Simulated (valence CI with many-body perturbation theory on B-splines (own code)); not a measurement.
Values are calculated unless marked as measured or tabulated.
# Cn⁷²⁺: input, log and results

Method: relativistic CI+MBPT: four valence electrons over a frozen Dirac-Fock core [Kr], a basis of 9 s, 9 p, 10 d, 8 f, 5 g, 3 h, 1 i functions for each j, with the one-electron correlation potential Σ1 (screened to all orders), the two-electron term Σ2, the three-electron term Σ3, Breit, model QED; selected single and double excitations, second order for the rest (own B-spline code, finite nucleus).

Command, and the settings that its task file holds:

```sh
python run_cv.py task.json out
```

```
atom Cn  Z=112  mass_number=285  rms_radius_fm=6.0716
core [Kr]
valence 4d4
avg = 1
basis = L
breit = 1
cap = 40000
capref = 1200
cscale = 1
de = 0.0
dress = 0
eps = 2e-08
h = 0.27
hh = 1
l2 = 3
lcore = 6
maxit = 60
n2 = 5
natural = 1
nlev = 60
nno = [6, 6, 7, 6, 4, 3, 1]
nroot = 26
nsp = [3, 3, 3, 2, 1, 0, 0]
pt2 = 1
qed = 1
rpa = 1
s1 = 1
s2 = 1
s3 = 1
screen = 1
tol = 2e-05
```

It took 78 s on 1 thread of Arm Neoverse V1, on a shared host.

Log. The first blocks belong to the next ion, which gives the ionisation energy. Fields: 2J, parity (1 odd), roots, reference size, generating configurations, candidates as configurations/state functions, variational space P, stored matrix elements, Davidson steps; e2 is the range of second-order energies in hartree. The first line gives the box (bohr), its intervals, the orbitals and the steps of their self-consistent field. Window is the range of levels sought, series limit the energy at which the first omitted orbital would enter, core excitation an estimate of the first excitation out of the core, left out the lowest levels not solved, and shifts from estimates the range by which levels moved from their first estimate, all in cm⁻¹.

```
rmax 2.0 intervals 55 orbitals 81 references ['4d4', '4d3 4f', '4d2 4f2', '4d 4f3', '4d3 5s'] scf 3 t 1.3
2J=3 par=0 roots 2 ref 43 generators 2 cand 3048/7519 P 1214/3062 nnz 2.7e+06 it 5
2J=3 par=0 roots 2 ref 43 generators 5 cand 4791/12343 P 1723/4427 nnz 5.2e+06 it 4
   second order: generators 9 cand 5627/14042 e2 -0.00002 -0.00001
reference levels 697, estimated 19, window 2039424 1/cm; series limit 27729875, core excitation 2549280
2J=0 par=0 roots 2 ref 26 generators 3 cand 6196/12110 P 1989/3750 nnz 2.7e+06 it 4
2J=0 par=0 roots 2 ref 26 generators 8 cand 13025/32920 P 2821/5519 nnz 5.1e+06 it 4
   second order: generators 8 cand 12193/31151 e2 -0.00004 -0.00001
2J=2 par=0 roots 2 ref 44 generators 3 cand 4208/19660 P 1591/7998 nnz 1.7e+07 it 4
2J=2 par=0 roots 2 ref 44 generators 7 cand 13955/94824 P 2687/13847 nnz 4.3e+07 it 5
   second order: generators 8 cand 12859/88975 e2 -0.00007 -0.00004
2J=8 par=0 roots 2 ref 85 generators 3 cand 4515/35040 P 1081/7999 nnz 1.6e+07 it 4
2J=8 par=0 roots 2 ref 85 generators 7 cand 13092/166696 P 2707/21583 nnz 1.1e+08 it 5
   second order: generators 10 cand 13026/169343 e2 -0.00009 -0.00006
2J=4 par=0 roots 2 ref 78 generators 2 cand 4537/30362 P 1201/7987 nnz 1.6e+07 it 4
2J=4 par=0 roots 2 ref 78 generators 8 cand 14580/146830 P 2598/18334 nnz 7.2e+07 it 5
   second order: generators 10 cand 13183/136483 e2 -0.00008 -0.00006
2J=6 par=0 roots 2 ref 77 generators 3 cand 4568/35093 P 1055/7988 nnz 1.7e+07 it 4
2J=6 par=0 roots 2 ref 77 generators 6 cand 13151/160856 P 2573/20960 nnz 1e+08 it 5
   second order: generators 9 cand 13174/162763 e2 -0.00010 -0.00006
left out: unestimated 3792018, estimated 2551561, shifts from estimates 0 to 62
operators 3.7
```

The Davidson iterations converged.

No measured spectrum was set against this ion. As an estimate, large intervals hold to a few tenths of a per cent, small ones and those within an open d or f shell to about a per cent. The list stops below the first excitations out of the core. Only levels of the ground parity were solved; by the run's estimate the other parity begins above the list, which can be wrong where configurations are misplaced. The start configuration was taken from a lighter ion of the sequence.

```
Valence energy                            : -844.0631 hartree
Ionisation energy                         : 5589.8 eV
Reference configurations for the orbitals : 4d4, 4d3 4f, 4d2 4f2, 4d 4f3, 4d3 5s
Radial orbitals                           : 81
Box radius                                : 2.046 bohr
Largest variational space                 : 21583
Lowest levels                             : (4d3/2^4) J=0 0, (4d3/2^3 4d5/2) J=1 1226200, (4d3/2^3 4d5/2) J=4 1296100, (4d3/2^3 4d5/2) J=2 1320100, (4d3/2^3 4d5/2) J=3 1335400 cm⁻¹
```

Levels are named by their leading jj configuration (3d3/2^4 stands for four electrons in 3d with j = 3/2), which in mixed levels can hold well under half, so a name can repeat and another be missing.
